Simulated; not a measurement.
Reactions of `O=C[Si](F)(F)[SiH3]`.

Isolated molecules relaxed with PBE0-D4/def2-TZVP; ΔE leaves out vibrations. CCSD(T)/CBS adds triple-zeta CCSD(T) − MP2 to the extrapolated MP2 energy (def2 sets, frozen cores). This one scheme is used for every species. DFT in def2-TZVPP. Each species was taken in one conformer, which may not be the lowest. Close contacts that the SMILES don't draw, and that count in the energies: H···Si 1.63 Å in `O[SiH]1[SiH2]C1(F)F`.

| reaction | ωB97M-V (kJ/mol) | CCSD(T)/CBS(def2) (kJ/mol) |
| --- | --- | --- |
| `O=C[Si](F)(F)[SiH3]` + NH₃ → `N[Si](F)(F)[SiH3]` + `C=O` | -93 | -93 |
| `O=C[Si](F)(F)[SiH3]` → `O[SiH]1[SiH2]C1(F)F` | 352 | 378 |
| `O=C[Si](F)(F)[SiH3]` + H₂O → `O[Si](F)(F)[SiH3]` + `C=O` | -141 | -139 |
| `O=C[Si](F)(F)[SiH3]` + `C#CO` → `C#COC=O` + `F[SiH](F)[SiH3]` | -29 | -28 |

Largest T1 diagnostic: 0.016, for `C#COC=O`.

Wall times of runs on species here: PBE0-D4/def2-TZVP relaxation (10 runs), 0.8 to 49 s each. They ran on 2 to 4 threads of various AMD EPYC and Arm Neoverse processors (where recorded), plus one NVIDIA H100 GPU for one of the runs. Some shared hosts and GPUs; development build.
